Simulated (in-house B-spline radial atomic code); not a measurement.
Orbital energies and mean radii along the 25-electron series, configuration [Ar] 3d7. The effective charge is n√(-2ε), a non-relativistic measure. Computed with an all-electron radial atomic-structure program (B-spline basis): Dirac-Hartree-Fock, average of the configuration, finite nuclei.

```tsv
ion	Z	energy of 2p3/2 (Eh)	mean radius of 2p3/2 (bohr)	energy of 3d5/2 (Eh)	mean radius of 3d5/2 (bohr)	energy of 2s1/2 (Eh)	mean radius of 2s1/2 (bohr)	energy of 3s1/2 (Eh)	mean radius of 3s1/2 (bohr)	effective charge of 2p3/2
At60+	85	-669.82	0.06091	-237.13	0.14655	-791.35	0.063285	-292.06	0.15982	73.202
Rn61+	86	?	?	?	?	?	?	?	?	?
Fr62+	87	-707.62	0.059323	-251.99	0.14245	-841.61	0.061191	-311.4	0.15462	75.239
Ra63+	88	-726.93	0.058556	-259.59	0.14048	-867.6	0.060173	-321.38	0.15211	76.259
Ac64+	89	?	?	?	?	?	?	?	?	?
Th65+	90	-766.37	0.057077	-275.13	0.1367	-921.34	0.058194	-341.98	0.14724	78.3
Pa66+	91	-786.5	0.056362	-283.06	0.13488	-949.16	0.05723	-352.61	0.14487	79.322
U67+	92	?	?	?	?	?	?	?	?	?
Np68+	93	-827.58	0.054978	-299.28	0.13139	-1006.65	0.055356	-374.55	0.1403	81.367
Pu69+	94	-848.54	0.054309	-307.56	0.12971	-1036.35	0.054445	-385.86	0.13808	82.391
Am70+	95	-869.77	0.053654	-315.95	0.12806	-1066.77	0.053546	-397.42	0.1359	83.416
Cm71+	96	-891.28	0.053014	-324.45	0.12646	-1097.94	0.05266	-409.24	0.13376	84.441
Bk72+	97	-913.07	0.052386	-333.07	0.1249	-1129.81	0.05179	-421.3	0.13166	85.467
```

**Question.** Fill in the row of Rn61+.

**Answer.** energy of 2p3/2 (Eh): -688.59; mean radius of 2p3/2 (bohr): 0.060107; energy of 3d5/2 (Eh): -244.5; mean radius of 3d5/2 (bohr): 0.14447; energy of 2s1/2 (Eh): -816.19; mean radius of 2s1/2 (bohr): 0.062228; energy of 3s1/2 (Eh): -301.62; mean radius of 3s1/2 (bohr): 0.15719; effective charge of 2p3/2: 74.221.

**Question.** Fill in the row of Ac64+.

**Answer.** energy of 2p3/2 (Eh): -746.51; mean radius of 2p3/2 (bohr): 0.057808; energy of 3d5/2 (Eh): -267.3; mean radius of 3d5/2 (bohr): 0.13856; energy of 2s1/2 (Eh): -894.19; mean radius of 2s1/2 (bohr): 0.059173; energy of 3s1/2 (Eh): -331.57; mean radius of 3s1/2 (bohr): 0.14964; effective charge of 2p3/2: 77.279.

**Question.** Fill in the row of U67+.

**Answer.** energy of 2p3/2 (Eh): -806.9; mean radius of 2p3/2 (bohr): 0.055662; energy of 3d5/2 (Eh): -291.12; mean radius of 3d5/2 (bohr): 0.13311; energy of 2s1/2 (Eh): -977.54; mean radius of 2s1/2 (bohr): 0.056287; energy of 3s1/2 (Eh): -363.46; mean radius of 3s1/2 (bohr): 0.14257; effective charge of 2p3/2: 80.344.

**Question.** How does the screening of 2p3/2 change?

**Answer.** Z less the effective charge goes from 11.80 at Z = 85 to 11.53 at Z = 97; as the effective charge is taken from the energy by the non-relativistic formula, relativistic binding enters this too.

Time and hardware: 13 timed runs behind this took 0.33 to 0.84 s of wall time each (median 0.54 s), on one thread (processor not recorded).
